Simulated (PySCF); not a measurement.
In(H)(OH)2(OMe2), C2H9InO3, singlet (GFN2-xTB optimised geometry):

```
15

In    -0.369     0.215     0.000
H     -1.298     1.602     0.000
O      1.583     0.215     0.000
H      1.880    -0.460    -0.609
O     -0.977    -1.539    -0.622
H     -1.880    -1.602    -0.922
C      0.199     1.006     3.043
O     -0.434    -0.085     2.406
C      0.161    -1.322     2.744
H      1.250     1.076     2.746
H     -0.323     1.906     2.721
H      0.125     0.902     4.131
H      0.017    -1.532     3.809
H      1.231    -1.319     2.509
H     -0.334    -2.083     2.140
```

Computed with PBE0/def2-TZVP, def2 effective core potentials past Kr (PySCF 2.14.0).

What are the frontier orbital energies and the dipole moment?

HOMO-2 -8.26 eV, HOMO-1 -7.94 eV, HOMO -7.70 eV, LUMO -0.11 eV, LUMO+1 0.37 eV; dipole moment 2.65 D.

On the same geometry PySCF with PBE/def2-TZVP, def2 effective core potentials past Kr gives HOMO-2 -6.68 eV, HOMO-1 -6.32 eV, HOMO -6.09 eV, LUMO -0.98 eV, LUMO+1 -0.40 eV; dipole moment 2.56 D.
